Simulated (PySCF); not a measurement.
Ligands exchanged one at a time, In OCH3-N(CH3)2. Gas-phase values, no solvent. One relaxed conformer stands for each flexible species; it need not be the lowest. Strings in code marks are SMILES.

The brightest of the four lowest singlets (TDA) from two functionals at the same geometries (PBE0-D4/def2-SVP), both in PySCF: PBE-D3(BJ)/def2-TZVP and B3LYP-D3(BJ)/def2-TZVP. B3LYP has the VWN-RPA correlation part, as in Gaussian. Excitations are Tamm–Dancoff values on a coarser integration grid. The basis has no diffuse functions, so Rydberg states are missing or too high.

| species | B3LYP-D3(BJ)/def2-TZVP (eV) |
|---|---|
| 0 of 3 OCH3 replaced by N(CH3)2 (`C[O][In]([O]C)[O]C`) | 4.59 |
| 2 of 3 OCH3 replaced by N(CH3)2 | 4.44 |
| 3 of 3 OCH3 replaced by N(CH3)2 (`C[N](C)[In]([N](C)C)[N](C)C`) | 4.34 |

Q: What does PBE-D3(BJ)/def2-TZVP give for each?

A: 
- 0 of 3 OCH3 replaced by N(CH3)2 (`C[O][In]([O]C)[O]C`): 4.07
- 2 of 3 OCH3 replaced by N(CH3)2: 4.01
- 3 of 3 OCH3 replaced by N(CH3)2 (`C[N](C)[In]([N](C)C)[N](C)C`): 3.88
Over these rows, drawn at random from the members with no instability flagged (it was tested for open shells, ions and some series alone), PBE minus B3LYP-D3(BJ): mean -0.47 eV, from -0.53 eV to -0.42 eV.
